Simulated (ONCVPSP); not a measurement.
# Pseudopotential generation for Ta (Z = 73): ONCV, PBE, fully relativistic.

tantalum, optimised norm-conserving Vanderbilt (ONCV), made with ONCVPSP 4.0.1 (PBE, fully relativistic). Core [Kr] 4d10, reference 4f14 5s2 5p6 5d3 6s1 (charge +1). Waves: 5s+6s: rc 1.45 bohr, ncon 3, nbas 6, qcut 8 1/bohr, 2 projectors; 5p: rc 2.05 bohr, ncon 4, nbas 9, qcut 6.3 1/bohr, 2 projectors, debl 3.4 Ha; 5d: rc 2.30 bohr, ncon 3, nbas 8, qcut 6.5 1/bohr, 2 projectors, debl 4 Ha; 4f: rc 1.15 bohr, ncon 4, nbas 8, qcut 14.8 1/bohr, local. Local part: the f channel. Core correction: Teter function, fcfact 2.25, rcfact 1.45.

Open shells are filled in proportion to 2j + 1.

All-electron outer shells of the reference configuration (PBE, scalar-relativistic, ld1.x):

```csv
shell,level (eV),outermost node (bohr),outermost maximum (bohr)
4d,-229.40,0.22,0.46
5s,-80.21,0.54,0.98
5p,-46.62,0.58,1.13
4f,-31.91,–,0.44
6s,-11.62,1.32,2.68
5d,-10.49,0.65,1.56
```

What the tests gave:

```json
{
  "Cutoffs needed": "98 Ha and 106 Ha (the cutoffs (Ha) at which the residual kinetic energy of the hardest occupied pseudo-wave falls to 1 and 0.1 mHa per electron)",
  "Ghost test": "ghosts flagged at negative energy: s at -588.5 eV, p3/2 at -98.3 eV, p1/2 at -49.5 eV; GHOST(+) flagged for d5/2 at 234.4 eV, d3/2 at 234.5 eV; a true bound ghost makes a file unfit for plane-wave use",
  "Largest excitation error": "+19 meV (all-electron minus pseudo) for 4f14 5s2 5p6 5d1 6s0, out of 4 test configurations",
  "rms error of d²Exc/dni dnj": "6.03 mHa without and 4.35 mHa with the model core"
}
```

Note: ghosts flagged at negative energy: s at -588.5 eV, p3/2 at -98.3 eV, p1/2 at -49.5 eV; GHOST(+) flagged for d5/2 at 234.4 eV, d3/2 at 234.5 eV. A true bound ghost makes a file unfit for plane-wave use. The potential misses its own reference levels by up to 1.1 eV, so it is not fit for use.

Generation and tests took about 8.7 s on one core of a shared server CPU.
